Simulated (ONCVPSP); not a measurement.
# How hard is this Lu (Z = 71) ONCV potential?

```
Element                 : lutetium (Lu)
Generator               : ONCVPSP 4.0.1
Type                    : optimised norm-conserving Vanderbilt (ONCV)
Functional              : revPBE
Relativity              : scalar-relativistic
Frozen core             : [Kr] 4d10
Valence charge          : 25
Reference configuration : 4f14 5s2 5p6 5d1 6s2
Partial waves           : 5s+6s: rc 1.85 bohr, ncon 5, nbas 8, qcut 6.4 1/bohr, 2 projectors; 5p: rc 1.60 bohr, ncon 4, nbas 9, qcut 8.5 1/bohr, 2 projectors, debl 3.9 Ha; 5d: rc 3.40 bohr, ncon 3, nbas 8, qcut 5.2 1/bohr, 2 projectors, debl 1.7 Ha; 4f: rc 1.15 bohr, ncon 3, nbas 8, qcut 12.4 1/bohr, 2 projectors, debl 1.6 Ha
Local potential         : polynomial inside 1.00 bohr (lpopt 5, dvloc0 3 Ha)
Core correction         : none
```

**Question.** For each optimised wave give the share of its norm inside rc, the residual kinetic energy above qcut (Ha) and the cutoffs (Ha) for errors of 10, 1, 0.1 and 0.01 mHa per electron.

**Answer.**

| wave | norm inside rc | residual KE | 10 mHa | 1 mHa | 0.1 mHa | 0.01 mHa |
| --- | --- | --- | --- | --- | --- | --- |
| 5s | 0.944 | 1.5e-04 | 13.6 | 17.4 | 24.8 | 48.3 |
| 6s | 0.050 | 4.8e-05 | 10.0 | 15.5 | 19.3 | 31.8 |
| 5p | 0.707 | 1.3e-06 | 17.8 | 24.5 | 29.1 | 32.9 |
| p projector 2 | 0.085 | 5.6e-06 | 18.5 | 26.1 | 31.1 | 35.1 |
| 5d | 0.698 | 4.6e-09 | 5.7 | 7.7 | 9.2 | 10.4 |
| d projector 2 | 0.233 | 2.3e-07 | 7.2 | 9.1 | 10.6 | 11.8 |
| 4f | 0.872 | 1.1e-03 | 67.6 | 77.8 | 280.8 | not reached |
| f projector 2 | 0.052 | 4.2e-04 | 62.7 | 73.2 | 104.8 | 250.9 |

The occupied waves need 78 Ha and 281 Ha for 1 and 0.1 mHa. Note: no bound ghost flagged; GHOST(+) flagged for s at 25.0 eV, d at 191.1 eV, p at 285.3 eV. 3 of 4 tests not solved or not reliable.

Time and hardware: the ONCVPSP run behind this needed 5.1 s on one thread (processor not recorded).
